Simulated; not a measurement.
`FC1=C(Cl)B1` + H₂ → `FC1=CB1` + HCl at 700 K and 1 bar (hydrogenolysis of a C–Cl bond).

Gas-phase electronic energies from the program, PBE0-D4/def2-TZVP geometries. CCSD(T)/CBS is the MP2 limit (def2-TZVPP, def2-QZVPP) plus CCSD(T) − MP2 in def2-TZVPP, frozen cores. This one scheme is used for every species.

```
      species  CCSD(T)/CBS energy (Eh)  H − E (kJ/mol)  S (J/(mol·K))
`FC1=C(Cl)B1`               -660.98825           121.9          375.1
           H₂                 -1.17544            46.8          155.3
    `FC1=CB1`               -201.81378           136.8          332.5
          HCl               -460.38127            38.4          211.8
```

H − E and S are ideal-gas, rigid-rotor, harmonic terms from PBE0-D4/def2-TZVP. For small species the MP2-based limit differs from directly extrapolated CCSD(T) by up to some mEh (0.8 for H₂); such offsets cancel only in part. 1 Eh = 2625.50 kJ/mol, R = 8.31446 J/(mol·K).

**Question.** By hand: ΔE, ΔH, ΔS and ΔG.

**Answer.** ΔE = (-201.81378) + (-460.38127) − (-660.98825) − (-1.17544) = -0.03136 Eh = -82.3 kJ/mol. Δ(H − E) = 136.8 + 38.4 − 121.9 − 46.8 = 6.5, so ΔH = -75.8 kJ/mol. ΔS = 332.5 + 211.8 − 375.1 − 155.3 = 13.9 J/(mol·K). ΔG = -75.8 − 700 × (13.9)/1000 = -85.5 kJ/mol.

**Question.** By hand: the equilibrium constant, and the temperature at which ΔG would vanish if ΔH and ΔS stayed fixed.

**Answer.** log₁₀ K = −ΔG/(RT ln 10) = 6.4. ΔH and −TΔS have one sign here, so there is no such temperature.

The number of gas molecules stays the same, so ΔS is small and ΔH decides. A doubt of 5 kJ/mol in ΔE shifts log₁₀ K by 0.4 here. These are equilibria of isolated gas molecules and say nothing of rates. Largest T1 diagnostic: 0.013 (customary marks: 0.02 for closed shells, 0.045 for open ones).

Wall times of runs on species here (2 to 6 atoms): PBE0-D4/def2-TZVPP single point (4 runs), 0.05 to 2.7 s each; CCSD(T)/def2-QZVPP single point (2 runs), 0.15 to 0.95 s each; PBE0-D4/def2-TZVP relaxation (4 runs), 0.15 to 24 s each; CCSD(T)/def2-TZVPP single point (4 runs), 0.1 to 55 s each; MP2/def2-QZVPP single point (2 runs), 3.1 to 13 s each; PBE0-D4/def2-TZVP vibrational analysis (4 runs), 0.15 to 90 s each. They ran on 2 threads of AMD EPYC 9R45 or Arm Neoverse V1 (where recorded). Some hosts were shared, and the program was a development build.
